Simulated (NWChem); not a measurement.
Molecule: CH4AlF3O; SMILES of its parts CO.[F][Al]([F])[F]

```xyz
10

Al    -0.0665     0.6232    -0.0902
F      1.4779     1.0883    -0.5133
F     -0.8098     1.4621     1.1287
F     -1.0488     0.0306    -1.2958
C     -0.1005    -2.3080     0.1983
O      0.5249    -1.0763     0.6616
H      0.0606    -2.4355    -0.8734
H     -1.1642    -2.1969     0.3991
H      0.3100    -3.1418     0.7702
H      1.4883    -1.0984     0.5170
```
Atoms are numbered in this order, from 1.

Program: NWChem. Medium grid unless said otherwise, to which SCAN and Minnesota functionals are sensitive. All runs use the structure optimised with B3LYP/6-31G* (spherical d). Total energies of different functionals are on different scales.

```tsv
level	energy (Ha)	highest occupied level (eV)	orbital gap (eV)	dipole (D)
B3LYP/def2-SVP	-657.5704	-9.78	9.42	5.76
PBE/def2-SVP	-656.9828	-7.99	7.03	5.62
HCTH/407/def2-SVP	-657.4621	-8.27	7.15	5.64
BP86/def2-SVP	-657.5523	-8.11	7.23	5.64
MN15-L/def2-SVP	-657.0513	(withheld)	(withheld)	5.76
KT2/def2-SVP	-665.3028	-8.18	7.05	5.62
CAM-B3LYP/def2-SVP	-657.4425	-11.65	12.54	5.81
LC-wPBE (HJS exchange hole, range parameter 0.4 per bohr)/def2-SVP	-657.1846	-12.97	15.33	5.82
```

Question: What belongs in the gaps?

Answer: 
- MN15-L/def2-SVP, highest occupied level (eV): -8.98
- MN15-L/def2-SVP, orbital gap (eV): 8.65
